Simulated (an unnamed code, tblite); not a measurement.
Cost and result up the ladder for [Ni(dmso-O)(NH3)5]2+ (C₂H₂₁N₅NiOS²⁺) (31 atoms). The state is a triplet with charge 2. Geometry: r2SCAN-D4/def2-SVP.

```xyz
31

Ni   -0.849    0.198   -0.650
O     0.568   -0.471    0.750
S     1.960    0.110    1.162
C     3.134   -1.225    0.856
C     1.958    0.077    2.964
H     4.119   -0.924    1.243
H     2.774   -2.138    1.354
H     3.199   -1.367   -0.232
H     1.672   -0.930    3.301
H     1.236    0.829    3.313
H     2.963    0.346    3.322
N    -2.395    0.711   -2.030
H    -2.732    1.677   -1.971
H    -3.241    0.142   -1.923
H    -2.133    0.593   -3.014
N    -1.438    1.695    0.761
H    -2.443    1.878    0.851
H    -1.016    2.624    0.673
H    -1.145    1.359    1.683
N    -0.171   -1.423   -1.864
H     0.363   -2.022   -1.227
H     0.467   -1.226   -2.641
H    -0.886   -2.032   -2.274
N    -2.061   -1.205    0.415
H    -2.424   -2.022   -0.086
H    -2.864   -0.853    0.944
H    -1.415   -1.582    1.117
N     0.501    1.586   -1.569
H     0.960    1.258   -2.425
H     1.275    1.863   -0.956
H     0.063    2.471   -1.846
```

The unnamed code on 2 threads of AMD EPYC 7R13 on a shared host and a share (18 GiB) of an NVIDIA H100 80GB HBM3; xTB runs through tblite. Times are rough, summed over both states, and most runs start from the orbitals of an earlier one. No level here is sound enough to serve as a yardstick. The other state is a singlet at its own geometry, which has other bonds, so the gap mixes isomer and spin.

The 6-31G sets use Cartesian d functions. The xTB rows come from tblite. LC-ωPBE has ω = 0.4 bohr⁻¹. B3LYP takes the VWN-RPA correlation. Correlated methods freeze 18 core orbitals; core or outer-core shells of Ni are correlated, in sets that lack core-valence functions. Single mean-field runs in def2-TZVP are fitted with def2-universal-jkfit. In the singlet geometry the species has come apart into loosely held pieces.

Run but left out: HF/6-31G (singlet: restricted singlet, unstable in another Hartree–Fock run and untested here); HF/def2-TZVP, MP2/def2-TZVP (singlet: restricted singlet, unstable towards broken spin symmetry).

Correlated methods converge slowly with the basis.

xTB has no spin-polarisation term.

```csv
level,functions,wall time
GFN2-xTB,71,-
GFN1-xTB,92,-
B3LYP-D4/def2-TZVP,456,6.8 s
PBE0-D4/def2-TZVP (with forces),456,8.4 s
LC-ωPBE/def2-TZVP,456,8.7 s
r2SCAN-D4/def2-TZVP,456,9 s
PBE-D4/def2-TZVP (with forces),456,9.3 s
r2SCANh-D4/def2-TZVP,456,9.5 s
B3LYP-D4/6-31G,156,9.8 s
RPA@PBE/def2-TZVP,456,13 s
```

Estimate what each level gives for the singlet − triplet (eV).


```csv
level,singlet − triplet (eV),remarks
GFN2-xTB,-0.16,–
GFN1-xTB,-0.14,–
B3LYP-D4/def2-TZVP,0.83,restricted SCF unstable in HF (singlet)
PBE0-D4/def2-TZVP (with forces),0.98,restricted SCF unstable in HF (singlet)
LC-ωPBE/def2-TZVP,0.69,restricted SCF unstable in HF (singlet)
r2SCAN-D4/def2-TZVP,0.92,restricted SCF unstable in HF (singlet)
PBE-D4/def2-TZVP (with forces),0.23,restricted SCF unstable in HF (singlet)
r2SCANh-D4/def2-TZVP,1.18,restricted SCF unstable in HF (singlet)
B3LYP-D4/6-31G,0.88,restricted SCF unstable in HF (singlet)
RPA@PBE/def2-TZVP,0.70,restricted SCF unstable in HF (singlet)
```
